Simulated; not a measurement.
Ideal-gas functions of H4SeSi (`[SiH3][SeH]`) at 298.15 K and 1 bar, from a frequency run at PBE0-D4/def2-TZVP.

Molar mass 111.08 g/mol, point group Cs (symmetry number 1), electronic degeneracy 1, moments of inertia 8.06, 124.969, 127.138 u Å². Harmonic wavenumbers (cm⁻¹, unscaled): 170, 400, 495, 593, 738, 908, 929, 955, 2229, 2237, 2251, 2442.

Use S(trans) = R[1.5 ln M + 2.5 ln T − 1.1517]; rotational temperatures θ = 24.2544 K / I; S(rot) = R[ln(√π/σ · √(T³/θAθBθC)) + 1.5]; for each mode x = 1.438777 ν̃/T, S = R[x/(eˣ − 1) − ln(1 − e⁻ˣ)] and H = RT x/(eˣ − 1); 1 cm⁻¹ = 0.0119627 kJ/mol; R = 8.31446 J/(mol·K).

By hand: the entropy, in J/(mol·K).

Translation 167.6. Rotation: θ = 3.0092, 0.1941, 0.1908 K, giving 97.4. Vibration, mode by mode: 10.19, 4.03, 2.81, 1.93, 1.11, 0.57, 0.52, 0.47, 0.00, 0.00, 0.00, 0.00, in all 21.6. Electronic 0.0. Sum 286.6 J/(mol·K).

By hand: H − E and G − E in kJ/mol, counted from the electronic energy.

Zero-point energy ½ × 14347 × 0.0119627 = 85.8; thermal vibration 4.1; translation, rotation and pV give 4 RT = 9.9. H − E = 99.8 kJ/mol, and G − E = 99.8 − 298.15 × 286.6/1000 = 14.4 kJ/mol.

Vibration gives 8 % of the entropy.

Wall times of runs on this molecule (6 atoms): PBE0-D4/def2-TZVP relaxation, 6.5 s; PBE0-D4/def2-TZVP vibrational analysis, 33 s. They ran on 2 threads (processor not recorded). The program was a development build.
